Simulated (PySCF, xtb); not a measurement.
C5H4F2O, SMILES C=C1OC=C(F)[C@H]1F. Other conformers were not sampled.

Harmonic wavenumbers (cm⁻¹) from xtb with GFN2-xTB at its own minimum, in rising order: 92, 215, 240, 292, 336, 431, 517, 558, 640, 706, 709, 804, 861, 883, 911, 928, 1022, 1106, 1141, 1177, 1238, 1254, 1276, 1364, 1695, 1736, 2905, 3138, 3165, 3179.

### Question
What does PBE-D3(BJ)/def2-SVP (PySCF 2.14.0) give at its own minimum? (An estimate is asked for; the answer gives what the named calculation found.)

### Answer
78, 210, 241, 299, 346, 442, 530, 573, 644, 704, 718, 815, 831, 861, 886, 922, 1024, 1137, 1167, 1187, 1279, 1288, 1342, 1353, 1689, 1720, 2977, 3109, 3203, 3218. Paired by order, the mean absolute difference is 20 cm⁻¹ and the zero-point energies are 49.3 and 49.7 kcal/mol.
